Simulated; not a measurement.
`CC(=O)O[Si](F)(Cl)Cl` + HCl → `F[Si](Cl)(Cl)Cl` + acetic acid at 500 K and 1 bar (ligand exchange at the Si–O bond).

Calculated with an electronic-structure code (gas phase, PBE0-D4/def2-TZVP geometries, no zero-point term in ΔE). CCSD(T)/CBS is the MP2 limit (def2-TZVPP, def2-QZVPP) plus CCSD(T) − MP2 in def2-TZVPP, frozen cores. This one scheme is used for every species. Each species was taken in one conformer, which may not be the lowest.

| species | CCSD(T)/CBS energy (Eh) | H − E (kJ/mol) | S (J/(mol·K)) |
| --- | --- | --- | --- |
| `CC(=O)O[Si](F)(Cl)Cl` | -1536.92493 | 215.0 | 498.9 |
| HCl | -460.38127 | 32.5 | 201.9 |
| `F[Si](Cl)(Cl)Cl` | -1768.43208 | 59.9 | 379.4 |
| `CC(=O)O` | -228.87529 | 193.9 | 329.7 |

H − E and S are ideal-gas, rigid-rotor, harmonic terms from PBE0-D4/def2-TZVP, for one conformer and one mirror image of each species. 1 Eh = 2625.50 kJ/mol, R = 8.31446 J/(mol·K).

Q: By hand: ΔE, ΔH, ΔS and ΔG.

A: ΔE = (-1768.43208) + (-228.87529) − (-1536.92493) − (-460.38127) = -0.00117 Eh = -3.1 kJ/mol. Δ(H − E) = 59.9 + 193.9 − 215.0 − 32.5 = 6.3, so ΔH = 3.2 kJ/mol. ΔS = 379.4 + 329.7 − 498.9 − 201.9 = 8.3 J/(mol·K). ΔG = 3.2 − 500 × (8.3)/1000 = -1.0 kJ/mol.

Q: By hand: the equilibrium constant, and the temperature at which ΔG would vanish if ΔH and ΔS stayed fixed.

A: log₁₀ K = −ΔG/(RT ln 10) = 0.1. ΔG = 0 at ΔH/ΔS = 386 K, though so small a ΔH makes that figure unsure.

TΔS isn't small against ΔH here. The sign of ΔG lies within the doubt. A doubt of 5 kJ/mol in ΔE shifts log₁₀ K by 0.5 here. Other conformers and mirror images would add mixing entropy, several J/(mol·K) or more a flexible species. Modes under 60 cm⁻¹, often nearly free rotors, make the harmonic entropy too high. These are equilibria of isolated gas molecules and say nothing of rates. Largest T1 diagnostic: 0.015 (customary marks: 0.02 for closed shells, 0.045 for open ones).

Wall-clock times of runs on species here (2 to 11 atoms): CCSD(T)/def2-QZVPP single point, 0.95 s on 2 threads; MP2/def2-QZVPP single point (3 runs), 8.5 to 13 s each on 2 to 4 threads, plus one NVIDIA H100 GPU for one of the runs; CCSD(T)/def2-TZVPP single point (4 runs), 0.25 to 41 s each on 2 to 4 threads, plus one NVIDIA H100 GPU for one of the runs; PBE0-D4/def2-TZVP vibrational analysis (4 runs), 1.5 s to 2.8 min each on 2 to 4 threads, plus one NVIDIA H100 GPU for one of the runs. The processor was Intel Xeon Platinum 8488C (where recorded). Some hosts and some GPUs were shared, and the program was a development build.
